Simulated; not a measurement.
# A barrier at the coupled-cluster level

Start structure (C5H12Ga, doublet), relaxed at PBE0-D4/def2-TZVP:

```
18
angstrom
H 2.1647 -0.6075 1.3735
C 1.9457 0.3282 0.8536
Ga 0.0352 0.4714 0.3397
C -1.3578 -0.2998 1.5299
C -0.5425 1.8549 -0.9666
C 0.3342 -1.0971 -1.7914
C -0.0234 -1.9943 -0.9089
H 2.1976 1.1456 1.5371
H 2.6097 0.4101 -0.0095
H -1.0327 -1.2194 2.0213
H -2.2895 -0.5002 0.9954
H -1.5880 0.4251 2.3176
H -1.4768 1.5847 -1.4648
H 0.2148 2.0614 -1.7256
H -0.7262 2.7887 -0.4249
H -0.1012 -0.5654 -2.6239
H -1.0377 -2.3977 -0.8790
H 0.6739 -2.3883 -0.1734
```

The step: C₃H₉Ga ([CH3][Ga]([CH3])[CH3]) + C₂H₃ ([CH][CH2]) → C₃H₈Ga ([CH2][Ga]([CH3])[CH3]) + C₂H₄ (C=C); bonds formed: H1–C6; bonds broken: H1–C2. Computed with an electronic-structure code (basis: def2-TZVPP and def2-QZVPP); correlated methods freeze the cores; orbitals are unrestricted. Filled d shells of the heavier atoms are correlated. The def2 sets are not built for correlating such inner shells, so the correlated values are less sure here. Extrapolation: Hartree–Fock as exp(−7.88 √X), correlation as X^−2.97. Energies below are by CCSD(T) at an estimated basis limit (MP2 extrapolated from triple and quadruple zeta, plus CCSD(T) − MP2 in triple zeta).

(1) What are the electronic barrier and the energy of the step, from the start structure to the end structure? (An estimate is asked for; the value comes from the calculation.)

No T1 diagnostic of these runs exceeds 0.024. ⟨S²⟩ of the unrestricted Hartree–Fock references: 0.78 to 0.96 (a pure state has 0.75). The unrestricted reference is spin-contaminated, which hurts MP2 most.

Results:

(1) The calculation gives: Barrier 14.39 kcal/mol; step energy -12.12 kcal/mol (downhill); reverse barrier, their difference, 26.51 kcal/mol. Barrier and step energy count from the start structure, the reverse barrier from the end structure.

The saddle point: One imaginary mode of 1185i cm⁻¹.
| pair | start (Å) | saddle (Å) | end (Å) |
| --- | --- | --- | --- |
| H1–C6 | 3.69 | 1.45 | 1.08 |
| H1–C2 | 1.09 | 1.25 | 3.06 |

Zero-point energy (harmonic, PBE0-D4): ZPE is 91.22 kcal/mol at the start and 88.30 kcal/mol at the saddle, so the barrier goes from 14.39 to 11.47 kcal/mol.

Labels in which every atom is bracketed show which atoms are joined, not bond orders.

For scale, one of the runs: CCSD(T)/def2-TZVPP, 371 basis functions, launched by `dft run in.yaml --threads 4 --pin off --events-out ev --progress --plain --max-ram 63488MiB --backend cuda --devices 0, --max-vram 37GiB`. Time: 49 s of wall clock on 4 CPU threads of an AMD EPYC 7R13 and a share of one NVIDIA H100; the host was shared. Peak host memory: 2.6 GiB.
